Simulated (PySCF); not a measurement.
States of one metal complex from SC-NEVPT2 in the d shell, PySCF, above the ground state:

| 2S+1 | degeneracy | energy / cm⁻¹ | f (electric dipole) |
| --- | --- | --- | --- |
| 2 | 3 | 0 | – |
| 2 | 2 | 12595 | 0 |

**Question.** Which of these complexes, all computed at model or optimised geometries, gave the data?
A. [Ru(NH3)6]3+ (d5, octahedral)
B. [MnF4]2+ (d1, tetrahedral)
C. [Cu(NCH)4]2+ (d9, tetrahedral)
D. [TiCl6]3- (d1, octahedral)

**Answer.** D. [TiCl6]3- (d1, octahedral) has 2T2g, then 2Eg at 12595 cm⁻¹ (NEVPT2). The others: [MnF4]2+ (d1, tetrahedral) has 2E, then 2T2 at 18455 cm⁻¹ (NEVPT2); [Cu(NCH)4]2+ (d9, tetrahedral) has 2T2, then 2E at 4106 cm⁻¹ (NEVPT2); [Ru(NH3)6]3+ (d5, octahedral) has 2Ag (from 2T2g), then 2Ag (from 2T2g) at 397, 2Ag (from 2T2g) at 407 cm⁻¹ (NEVPT2).

The d shell alone is too small an active space for [MnF4]2+ (an active orbital has only 0.56 squared overlap with the free ion's shell): its levels, fitted parameters, g values and moments show what this model gives and aren't sound predictions.

The d shell alone is too small an active space for [Ru(NH3)6]3+ (an active orbital has only 0.61 squared overlap with the free ion's shell): its levels, fitted parameters, g values and moments show what this model gives and aren't sound predictions.

On [TiCl6]3-: Charge-transfer states lie outside this active space and may come lower than some of these levels. The ground state is orbitally degenerate in this regular structure, which would distort (Jahn–Teller). NEVPT2 lifts 2Eg from 10990 to 12595 cm⁻¹; on the d shell alone it tends to overshoot states that fill the eg-type orbitals. NEVPT2 on the d shell alone tends to put d–d bands too high for such charged or covalently bound ions.

Time and hardware: 4 timed runs behind this (inputs of 5 to 25 atoms) needed 3.6 to 44 s of wall time each, on one thread of Arm Neoverse V1 or Arm Neoverse V2. The hosts were shared with other jobs.
